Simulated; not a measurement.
Input (r2SCAN/def2-TZVP):

Input:
```yaml
crystal:
  periodic: [false, false, false]
  atoms:
    - {symbol: Mo, position_ang: [0.15350287, -0.12639144, 0.15665129]}
    - {symbol: O, position_ang: [0.68955352, 0.55478088, -1.30182440]}
    - {symbol: O, position_ang: [-1.49544359, 0.10877417, 0.47940514]}
basis:
  gaussian:
    orbitals: def2-TZVP
hamiltonian:
  xc: {name: r2SCAN}
magnetization: {spin_polarized: true, initial_magnetization: 2}
relax: {f_tol: 0.003, max_steps: 100}
```

Output:

```
Functional definition: r2SCAN
integrals: 0.03 GiB planned
610 factors; their error is unknown
mean field: 0.34 GiB planned
mean field evaluation 1: about -5935.9822 eV, gradient 6.6e1 eV
mean field evaluation 2: about -5624.3280 eV, gradient 2.4e2 eV
mean field evaluation 4: about -5950.1353 eV, gradient 1.7e1 eV
mean field evaluation 8: about -5951.4333 eV, gradient 7.8e-2 eV
mean field evaluation 16: about -5951.4285 eV, gradient 4.6e-4 eV
mean field evaluation 32: about -5950.8595 eV, gradient 6.8e-1 eV
mean field -5951.42848559 eV, -218.7109628225 hartree, gradient 1.8e-5 eV, S^2 2.018107; 4 other end points of the search recorded, 0 dependent functions left out
the calculation of the forces begins
reference -5951.42851165 eV, -218.7109637799 hartree; 16, 14 occupied and 86, 88 virtual orbitals, 610 factors
relax step   1: F+E_penalty+E_count = -5951.42848559 eV  Δ(F+E_penalty+E_count) = +0.000e0 eV  max|allowed force component| = 1.158e-1 eV/Å  Δτ_max = 0.0000 Å  (117 SCF iters, accepted)
these checks for a lower state are left out or cut short: starts, cluster_reference, orbital_swaps, neighbouring_geometries, increment
integrals: 0.03 GiB planned
610 factors; their error is unknown
mean field: 0.34 GiB planned
mean field -5951.43021472 eV, -218.7110263667 hartree, gradient 9.1e-6 eV, S^2 2.017693; 0 other end points of the search recorded, 0 dependent functions left out
the calculation of the forces begins
reference -5951.43024086 eV, -218.7110273273 hartree; 16, 14 occupied and 86, 88 virtual orbitals, 610 factors
relax step   2: F+E_penalty+E_count = -5951.43021472 eV  Δ(F+E_penalty+E_count) = -1.729e-3 eV  max|allowed force component| = 5.361e-2 eV/Å  Δτ_max = 0.0098 Å  (42 SCF iters, accepted)
these checks for a lower state are left out or cut short: starts, cluster_reference, orbital_swaps, neighbouring_geometries, increment
integrals: 0.03 GiB planned
610 factors; their error is unknown
mean field: 0.34 GiB planned
mean field -5951.43034186 eV, -218.7110310391 hartree, gradient 9.2e-6 eV, S^2 2.017461; 0 other end points of the search recorded, 0 dependent functions left out
the calculation of the forces begins
reference -5951.43036803 eV, -218.7110320008 hartree; 16, 14 occupied and 86, 88 virtual orbitals, 610 factors
relax step   3: F+E_penalty+E_count = -5951.43034186 eV  Δ(F+E_penalty+E_count) = -1.271e-4 eV  max|allowed force component| = 1.975e-2 eV/Å  Δτ_max = 0.0033 Å  (45 SCF iters, accepted)
these checks for a lower state are left out or cut short: starts, cluster_reference, orbital_swaps, neighbouring_geometries, increment
integrals: 0.03 GiB planned
610 factors; their error is unknown
mean field: 0.34 GiB planned
mean field evaluation 64: about -5951.4303 eV, gradient 8.7e-5 eV
mean field -5951.43034960 eV, -218.7110313233 hartree, gradient 8.2e-6 eV, S^2 2.017501; 0 other end points of the search recorded, 0 dependent functions left out
the calculation of the forces begins
reference -5951.43037576 eV, -218.7110322850 hartree; 16, 14 occupied and 86, 88 virtual orbitals, 610 factors
relax step   4: F+E_penalty+E_count = -5951.43034960 eV  Δ(F+E_penalty+E_count) = -7.732e-6 eV  max|allowed force component| = 2.504e-3 eV/Å  Δτ_max = 0.0004 Å  (34 SCF iters, accepted)
integrals: 0.03 GiB planned
610 factors; their error is unknown
mean field: 0.34 GiB planned
mean field evaluation 96: about -5950.7994 eV, gradient 1.9e-1 eV
mean field -5951.43034960 eV, -218.7110313233 hartree, gradient 8.2e-6 eV, S^2 2.017501; 5 other end points of the search recorded, 0 dependent functions left out
the calculation of the forces begins
reference -5951.43037576 eV, -218.7110322850 hartree; 16, 14 occupied and 86, 88 virtual orbitals, 610 factors
Total energy: -5951.43037576 eV, -218.7110322850 hartree
Atom 0 at     0.158869    -0.130810     0.162127 Å, force    -0.002454     0.002020    -0.002504 eV/Å
Atom 1 at     0.677425     0.555062    -1.296862 Å, force     0.000221    -0.001216     0.002072 eV/Å
Atom 2 at    -1.488681     0.112911     0.468967 Å, force     0.002233    -0.000805     0.000432 eV/Å
Dipole moment:     0.530778    -0.437032     0.541664 e Å
```

The spin state was set by rule; other spins were not relaxed.
